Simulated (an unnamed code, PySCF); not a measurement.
C₅H₁₀Si (SMILES C#C[Si](C)(C)C), singlet, at a GFN2-xTB geometry, atoms displaced at random by about 0.08 Å a coordinate. Base run: R2SCAN/STO-3G, gradient run with PySCF.

PySCF was given this input:
```python
from pyscf import gto, scf, dft

mol = gto.M(
    atom='''
C     2.05517912    1.60682795    1.09300657
C     0.99727945    0.96291899    0.49702214
Si   -0.27697318   -0.14168809   -0.10486344
C    -0.33018045   -1.70558541    0.93087488
C     0.18246024   -0.52356958   -1.87660423
C    -1.87939175    0.80251859    0.11594169
H     2.76166915    2.25271975    1.38860410
H    -0.50257992   -1.80431991    1.83461127
H    -1.04201282   -2.26119714    0.29571200
H     0.78156280   -2.37531889    0.71955550
H    -0.55663020   -0.97585146   -2.31487021
H     0.27420740    0.36621377   -2.59230892
H     1.01409787   -0.94541057   -2.09075208
H    -2.11573103    1.07614334    1.11448384
H    -1.87377622    1.70030628   -0.46230073
H    -2.62530127    0.20647864   -0.41113030
''',
    basis='sto-3g',
    verbose=4,
)

mf = dft.RKS(mol)
mf.xc = 'r2scan'
mf.kernel()
g = mf.nuc_grad_method()
grad = g.kernel()
```

Programs used: unnamed code, PySCF; a row that names a program was run with it.

The coordinate followed is x of atom 5.

Each row names what was changed in the base input (with any setting that the change needs).

```json
[
 {"change": "base", "dE/dx (Eh/bohr)": "0.046047", "net force (Eh/bohr)": "0.000619"},
 {"change": "conv_tol = 1e-4", "dE/dx (Eh/bohr)": "0.046065", "net force (Eh/bohr)": "0.000651"},
 {"change": "grids.level = 0; grid_response = on", "dE/dx (Eh/bohr)": "0.046047", "net force (Eh/bohr)": "0.000000"},
 {"change": "grids.level = 1; grid_response = on", "dE/dx (Eh/bohr)": "0.046020", "net force (Eh/bohr)": "0.000000"},
 {"change": "grid_response = on", "dE/dx (Eh/bohr)": "0.046049", "net force (Eh/bohr)": "0.000000"},
 {"change": "finite difference step (bohr) = 1e-3; conv_tol = 1e-11", "dE/dx (Eh/bohr)": "0.046049", "net force (Eh/bohr)": "-"},
 {"change": "finite difference step (bohr) = 1e-4; conv_tol = 1e-11", "dE/dx (Eh/bohr)": "0.046050", "net force (Eh/bohr)": "-"},
 {"change": "grids.level = 1; grid_response = off", "dE/dx (Eh/bohr)": "0.046124", "net force (Eh/bohr)": "0.004060"},
 {"change": "code = unnamed", "dE/dx (Eh/bohr)": "0.046085", "net force (Eh/bohr)": "0.000000"},
 {"change": "density fitting = on", "dE/dx (Eh/bohr)": "0.046045", "net force (Eh/bohr)": "0.000619"},
 {"change": "grids.level = 5; grid_response = on", "dE/dx (Eh/bohr)": "0.046086", "net force (Eh/bohr)": "0.000000"},
 {"change": "conv_tol = 1e-11", "dE/dx (Eh/bohr)": "0.046047", "net force (Eh/bohr)": "0.000619"}
]
```

The net force is zero for an exact gradient.
